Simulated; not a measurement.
Values are calculated unless marked as measured or tabulated.
Species: P V. Configuration: [Ne] 3s1.

Level of theory: non-relativistic Kohn-Sham, RPBE, spin-polarised, spherical densities, point nucleus; open shells are filled with parallel spins first (a radial shooting solver on a logarithmic mesh with Libxc functionals).

Energy parts (eV):
total: -9174.132
kinetic: 9163.962
electron-nucleus: -21214.411
Hartree: 3467.269
exchange-correlation: -590.951

Orbitals (lengths in bohr, moments of r in powers of bohr; r(90%) holds 90 % of the orbital's charge):
[
 {"orbital": "1s up", "occ.": "1", "eigenvalue (eV)": "-2136.916", "<r^4>": "0.0005446", "<1/r>": "14.57", "r(90%)": "0.186"},
 {"orbital": "1s down", "occ.": "1", "eigenvalue (eV)": "-2136.696", "<r^4>": "0.0005446", "<1/r>": "14.57", "r(90%)": "0.186"},
 {"orbital": "2s up", "occ.": "1", "eigenvalue (eV)": "-229.3960", "<r^4>": "0.1866", "<1/r>": "2.820", "r(90%)": "0.814"},
 {"orbital": "2s down", "occ.": "1", "eigenvalue (eV)": "-229.0096", "<r^4>": "0.1855", "<1/r>": "2.821", "r(90%)": "0.813"},
 {"orbital": "2p up", "occ.": "3", "eigenvalue (eV)": "-180.8288", "<r^4>": "0.1824", "<1/r>": "2.720", "r(90%)": "0.804"},
 {"orbital": "2p down", "occ.": "3", "eigenvalue (eV)": "-180.4563", "<r^4>": "0.1804", "<1/r>": "2.722", "r(90%)": "0.802"},
 {"orbital": "3s up", "occ.": "1", "eigenvalue (eV)": "-59.3074", "<r^4>": "12.94", "<1/r>": "0.8633", "r(90%)": "2.35"},
 {"orbital": "3s down", "occ.": "0", "eigenvalue (eV)": "-56.6191", "<r^4>": "12.10", "<1/r>": "0.8851", "r(90%)": "2.31"}
]

The highest occupied level is 3s up at -59.307 eV. The density falls to 0.001 e/bohr^3 at r = 2.76 bohr. Virial ratio -V/T = 2.00111. The spin density at the nucleus is 10.030 e/bohr^3 (1s 0.137, 2s -0.053, 3s 9.946), a Fermi contact field of 526 T. Summed over all electrons, <r^2> = 5.325 bohr^2, which gives a Langevin (diamagnetic) susceptibility term of -4.22 x 10^-6 cm^3/mol.

Run time: the calculation behind this took 0.08 s of wall time on one thread (processor not recorded).
